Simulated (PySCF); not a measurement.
## Quadrupole couplings in Hf(C5H4OH)Cl3 (SMILES O[c-]12->[Hf+]345([Cl])([Cl])([Cl])<-[cH]([cH]->3[cH]->41)[cH]->52)

Bonds: Hf1-C2 2.530 Å, Hf1-C4 2.483 Å, Hf1-C5 2.457 Å, Hf1-C6 2.465 Å, Hf1-C7 2.489 Å, Hf1-Cl13 2.357 Å, Hf1-Cl14 2.358 Å, Hf1-Cl15 2.372 Å, C2-O3 1.339 Å, C2-C4 1.415 Å, C2-C7 1.420 Å, C4-C5 1.423 Å, C5-C6 1.412 Å, C6-C7 1.421 Å. O3 carries H8; C4 carries H9; C5 carries H10; C6 carries H11; C7 carries H12.

[PySCF 2.14 with density-fitted X2C routines: field gradients with picture change; PBE0/pcSseg-1 (x2c-TZVPall-2c with s functions decontracted on Hf, pcSseg-1 with s functions decontracted on Cl), spin–orbit X2C-1e with SNSO screening, gas phase, finite nuclei, PBE0-D3(BJ)/def2-SVP geometry]

Quadrupole moments (barn): 177Hf 3.37, 35Cl -0.08165, 17O -0.02558. Density functionals give field gradients at transition metals only roughly, most of all for d10 centres.

Problem. Give Vzz, the asymmetry η and eQq/h.

Solution. 
| nucleus | atoms | Vzz (au) | η | eQq/h (MHz) |
| --- | --- | --- | --- | --- |
| 177Hf | Hf1 | 1.254 | 0.35 | 993.0 |
| 35Cl | Cl13/Cl14/Cl15 | 0.767 | 0.41 | -14.71 |
| 17O | O3 | 1.772 | 0.88 | -10.65 |

Problem. Where would the pure NQR of 35Cl at Cl13/Cl14/Cl15 lie?

Solution. I = 3/2: ν = ½|eQq/h|(1 + η²/3)^½ = 8 MHz, an estimate for the free molecule; solids mostly lie some per cent lower.

Problem. What do the heavy atoms' gradients become without picture change?

Solution. 
| atoms | with picture change | without |
| --- | --- | --- |
| Hf1 | 1.254 | 1.329 |

Vzz in au. Without picture change the untransformed operator acts on decoupled orbitals, whose amplitude near the nucleus is too large.

Run time: the PySCF run behind this (15 atoms in its input) took 24 min (wall time) on one thread of Arm Neoverse V2, with a peak memory of 2.8 GiB. The host was shared, so the time is rough.
